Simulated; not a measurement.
All-electron atom: the seaborgium ion Sg2+ in [Rn] 5f14 6d3 7s1. Calculated with a radial shooting solver on a logarithmic mesh with Libxc functionals: Dirac Kohn-Sham, BLYP, spin-unpolarised, spherical densities, finite nucleus; open shells fill j = l - 1/2 first; Fermi nuclear charge, rms radius 5.97 fm (estimated from 0.836 A^(1/3) + 0.57 fm).

Normalised radial functions P(r) = r R(r) (large component), r in bohr:

```
   r/bohr * 6s1/2, o 5f5/2 (the largest magnitude, 1.14, reaches the edge; | marks zero, & curves that meet)
 0.002239                             o   *
 0.003059                             o   *
 0.004179                             o   *
 0.005709                             o   *
 0.007799                             o *
  0.01065                             o*
  0.01444                           * o
  0.01973                         *   o
  0.02695                       *     o
  0.03682                        *    |o
   0.0503                             * o
  0.06872                             |   o *
  0.09388                             |       &
   0.1272                             |*          o
   0.1738                   *         |               o
   0.2375                     *       |            o
   0.3244                             |o      *
   0.4432             o               |              *
   0.6055  o                        * |
   0.8271  o  *                       |
    1.121  *       o                  |
    1.531              *    o         |
    2.092                        *o   |
    2.858                            &|
    3.905                             &
    5.335                             &
    7.288                             &
```

6s1/2: eigenvalue -106.98 eV, 5 radial nodes at r = 0.0116, 0.0498, 0.129, 0.281, 0.591 bohr, <r> = 1.08 bohr, 90 % of the charge inside 1.54 bohr. 5f5/2: eigenvalue -48.355 eV, 1 radial node at r = 0.329 bohr, <r> = 0.853 bohr, 90 % of the charge inside 1.32 bohr.

Cost: the run behind this took 0.2 s on one thread (processor not recorded).
